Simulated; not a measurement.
Values are calculated unless marked as measured or tabulated.
Ionisation ladder of actinium, from Ac44+ to Ac65+. Each ion is in the ground configuration listed by NIST, and IE = E(next ion) - E(this ion). Code: a radial shooting solver on a logarithmic mesh with Libxc functionals. Model: scalar-relativistic Kohn-Sham, exchange-only LDA, spin-polarised, spherical densities, point nucleus; open shells are filled with parallel spins first (spin-orbit coupling, left out, can overturn this in heavy ions).

species,configuration,"IE, Delta-SCF (eV)",<r> HOMO (bohr),"IE, NIST (eV)",kind,error (eV)
Ac44+,[Kr] 4d9,2381.6,0.333,2362,theory,+19.6
Ac45+,[Kr] 4d8,2448.9,0.331,2430,theory,+18.9
Ac46+,[Kr] 4d7,2516.6,0.329,2503,theory,+13.6
Ac47+,[Kr] 4d6,2584.5,0.327,2572,theory,+12.5
Ac48+,[Kr] 4d5,2670.2,0.325,2639,theory,+31.2
Ac49+,[Kr] 4d4,2740.4,0.323,2762,theory,-21.6
Ac50+,[Kr] 4d3,2810.9,0.321,2833,theory,-22.1
Ac51+,[Kr] 4d2,2881.7,0.319,2908,theory,-26.3
Ac52+,[Kr] 4d1,2952.8,0.317,2980,theory,-27.2
Ac53+,[Kr],3333.9,0.319,3264,theory,+69.9
Ac54+,[Ar] 3d10 4s2 4p5,3403.8,0.318,3334,theory,+69.8
Ac55+,[Ar] 3d10 4s2 4p4,3472.8,0.316,3409,theory,+63.8
Ac56+,[Ar] 3d10 4s2 4p3,3561.3,0.315,3479,theory,+82.3
Ac57+,[Ar] 3d10 4s2 4p2,3632.7,0.313,3811,theory,-178.3
Ac58+,[Ar] 3d10 4s2 4p1,3703.2,0.312,3893,theory,-189.8
Ac59+,[Ar] 3d10 4s2,4112.4,0.300,4093,theory,+19.4
Ac60+,[Ar] 3d10 4s1,4193.4,0.299,4175,semi-emp.,+18.4
Ac61+,[Ar] 3d10,6831.7,0.139,6767,theory,+64.7
Ac62+,[Ar] 3d9,6993.7,0.139,6923,theory,+70.7
Ac63+,[Ar] 3d8,7156.7,0.138,7088,theory,+68.7
Ac64+,[Ar] 3d7,7320.4,0.137,7265,theory,+55.4
Ac65+,[Ar] 3d6,7484.6,0.136,7430,theory,+54.6

Reference values: NIST Atomic Spectra Database (exp. = measured, semi-emp. = semi-empirical, theory = theoretical value adopted there). The ionisation energy per charge of the ion left behind rises most, in proportion, at Ac61+ ([Ar] 3d10), from 68.745 to 110.19 eV. Open shells are spherical and high-spin; term and fine-structure splittings are not resolved. Spin-orbit splitting is averaged out at the scalar-relativistic level.

Time and hardware: 23 timed runs behind this needed 0.14 to 0.22 s of wall time each (median 0.2 s), on one thread (processor not recorded).
